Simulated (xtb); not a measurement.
xtb input (GFN1-xTB):

```bash
xtb mol.xyz --gfn 1 --sp --chrg 0 --uhf 1
```
mol.xyz:
```
6

O      1.14632530    -0.77271016     0.67402643
Si    -0.00835531    -0.16987690    -0.33167053
O     -1.44350007    -0.24778006     0.45065494
F      0.23417779     1.38600817    -0.62329588
H      2.04185875    -0.87053663     0.33729899
H     -1.65508654    -1.06133866     0.91830037
```

Output:

```
           -------------------------------------------------
          |                Calculation Setup                |
           -------------------------------------------------

           -------------------------------------------------
          |                 G F N 1 - x T B                 |
           -------------------------------------------------

        Reference                      10.1021/acs.jctc.7b00118
      * Hamiltonian:
        H0-scaling (s, p, d)           1.850000    2.250000    2.000000
        zeta-weighting                 0.000000
      * Dispersion:
        s8                             2.400000
        a1                             0.630000
        a2                             5.000000
        s9                             0.000000
      * Repulsion:
        kExp                           1.500000
        rExp                           1.000000
      * Coulomb:
        alpha                          2.000000
        third order                    atomic
        anisotropic                    false
      * Halogen bond correction:
        rad-scale                      1.300000
        damping                        0.440000

          ...................................................
          :                      SETUP                      :
          :.................................................:
          :  # basis functions                  26          :
          :  # atomic orbitals                  25          :
          :  # shells                           13          :
          :  # electrons                        25          :
          :  # halogen bonds                     0          :
          :  max. iterations                   250          :
          :  Hamiltonian                  GFN1-xTB          :
          :  restarted?                      false          :
          :  GBSA solvation                  false          :
          :  PC potential                    false          :
          :  electronic temp.          300.0000000     K    :
          :  accuracy                    1.0000000          :
          :  -> integral cutoff          0.2500000E+02      :
          :  -> integral neglect         0.1000000E-07      :
          :  -> SCF convergence          0.1000000E-05 Eh   :
          :  -> wf. convergence          0.2000000E-04 e    :
          :  Broyden damping             0.4000000          :
          :  net charge                          0          :
          :  unpaired electrons                  1          :
          ...................................................

 iter      E             dE          RMSdq      gap      omega  full diag
   1    -17.6720476 -0.176720E+02  0.736E+00    6.12       0.0  T
   2    -17.6818221 -0.977450E-02  0.427E+00    5.56       1.0  T
   3    -17.6719599  0.986225E-02  0.117E+00    5.70       1.0  T
   4    -17.6846499 -0.126900E-01  0.258E-01    5.42       1.0  T
   5    -17.6847313 -0.814768E-04  0.547E-02    5.51       1.0  T
   6    -17.6847502 -0.188976E-04  0.108E-02    5.50       3.8  T
   7    -17.6847503 -0.664443E-07  0.268E-03    5.50      15.2  T
   8    -17.6847504 -0.816629E-07  0.272E-04    5.50     149.9  T
   9    -17.6847504 -0.720981E-09  0.478E-05    5.50     854.6  T
  10    -17.6847504 -0.235651E-10  0.231E-05    5.50    1768.5  T

   *** convergence criteria satisfied after 10 iterations ***

         #    Occupation            Energy/Eh            Energy/eV
      -------------------------------------------------------------
         1        2.0000           -0.8079018             -21.9841
       ...           ...                  ...                  ...
         7        2.0000           -0.5400979             -14.6968
         8        2.0000           -0.5271306             -14.3440
         9        2.0000           -0.5227777             -14.2255
        10        2.0000           -0.5205505             -14.1649
        11        2.0000           -0.5110586             -13.9066
        12        2.0000           -0.5009352             -13.6311
        13        1.0000           -0.3321422              -9.0380 (HOMO)
        14                         -0.1300268              -3.5382 (LUMO)
        15                         -0.1115993              -3.0368
        16                         -0.0632590              -1.7214
        17                         -0.0410154              -1.1161
        18                          0.0291940               0.7944
       ...                                ...                  ...
        25                          1.2225598              33.2675
      -------------------------------------------------------------
                  HL-Gap            0.2021154 Eh            5.4998 eV
             Fermi-level           -0.3238116 Eh           -8.8114 eV

 SCC (total)                   0 d,  0 h,  0 min,  0.004 sec
 SCC setup                      ...        0 min,  0.000 sec (  1.508%)
 Dispersion                     ...        0 min,  0.000 sec (  0.660%)
 classical contributions        ...        0 min,  0.000 sec (  0.258%)
 integral evaluation            ...        0 min,  0.001 sec ( 24.137%)
 iterations                     ...        0 min,  0.001 sec ( 28.047%)
 molecular gradient             ...        0 min,  0.002 sec ( 43.062%)
 printout                       ...        0 min,  0.000 sec (  2.204%)

         :::::::::::::::::::::::::::::::::::::::::::::::::::::
         ::                     SUMMARY                     ::
         :::::::::::::::::::::::::::::::::::::::::::::::::::::
         :: total energy             -17.607534596364 Eh    ::
         :: gradient norm              0.027038191276 Eh/a0 ::
         :: HOMO-LUMO gap              5.499839843496 eV    ::
         ::.................................................::
         :: SCC energy               -17.684750393228 Eh    ::
         :: -> electrostatic           0.084892966660 Eh    ::
         :: repulsion energy           0.078488289593 Eh    ::
         :: dispersion energy         -0.001272492729 Eh    ::
         :: halogen bond corr.         0.000000000000 Eh    ::
         :: add. restraining           0.000000000000 Eh    ::
         :: total charge               0.000000000000 e     ::
         :::::::::::::::::::::::::::::::::::::::::::::::::::::

           -------------------------------------------------
          |                Property Printout                |
           -------------------------------------------------

    * Orbital Energies and Occupations

         #    Occupation            Energy/Eh            Energy/eV
      -------------------------------------------------------------
         1        2.0000           -0.8079018             -21.9841
         2        2.0000           -0.7567008             -20.5909
         3        2.0000           -0.7527686             -20.4839
         4        2.0000           -0.6185653             -16.8320
         5        2.0000           -0.6028570             -16.4046
         6        2.0000           -0.5527854             -15.0421
         7        2.0000           -0.5400979             -14.6968
         8        2.0000           -0.5271306             -14.3440
         9        2.0000           -0.5227777             -14.2255
        10        2.0000           -0.5205505             -14.1649
        11        2.0000           -0.5110586             -13.9066
        12        2.0000           -0.5009352             -13.6311
        13        1.0000           -0.3321422              -9.0380 (HOMO)
        14                         -0.1300268              -3.5382 (LUMO)
        15                         -0.1115993              -3.0368
        16                         -0.0632590              -1.7214
Note: The following floating-point exceptions are signalling: IEEE_DENORMAL
normal termination of xtb
        17                         -0.0410154              -1.1161
        18                          0.0291940               0.7944
        19                          0.1916686               5.2156
        20                          0.2000167               5.4427
        21                          0.3098128               8.4304
        22                          0.4160549              11.3214
        23                          0.4520701              12.3015
        24                          0.9734806              26.4898
        25                          1.2225598              33.2675
      -------------------------------------------------------------
                  HL-Gap            0.2021154 Eh            5.4998 eV
             Fermi-level           -0.3238116 Eh           -8.8114 eV

  Mulliken/CM5 charges         n(s)   n(p)   n(d)
     1O    -0.50770 -0.67790   1.664  4.843  0.000
     2Si    0.54364  0.50093   1.074  1.341  1.041
     3O    -0.49188 -0.66080   1.659  4.833  0.000
     4F    -0.23842 -0.21509   1.770  5.468  0.000
     5H     0.34216  0.52066   0.658  0.000  0.000
     6H     0.35219  0.53220   0.648  0.000  0.000

Wiberg/Mayer (AO) data.
largest (>0.10) Wiberg bond orders for each atom

 ---------------------------------------------------------------------------
     #   Z sym  total        # sym  WBO       # sym  WBO       # sym  WBO
 ---------------------------------------------------------------------------
     1   8 O    2.235 --     2 Si   1.347     5 H    0.840
     2  14 Si   4.080 --     3 O    1.378     1 O    1.347     4 F    1.249
     3   8 O    2.255 --     2 Si   1.378     6 H    0.834
     4   9 F    1.302 --     2 Si   1.249
     5   1 H    0.909 --     1 O    0.840
     6   1 H    0.896 --     3 O    0.834
 ---------------------------------------------------------------------------

Topologies differ in total number of bonds
Writing topology from bond orders to xtbtopo.mol

 dipole moment from electron density (au)
     X       Y       Z
   0.5863  -1.2586  -0.1620  total (Debye):    3.553

           -------------------------------------------------
          | TOTAL ENERGY              -17.607534596364 Eh   |
          | GRADIENT NORM               0.027038191276 Eh/α |
          | HOMO-LUMO GAP               5.499839843496 eV   |
           -------------------------------------------------

------------------------------------------------------------------------
------------------------------------------------------------------------
 total:
 SCF:
```
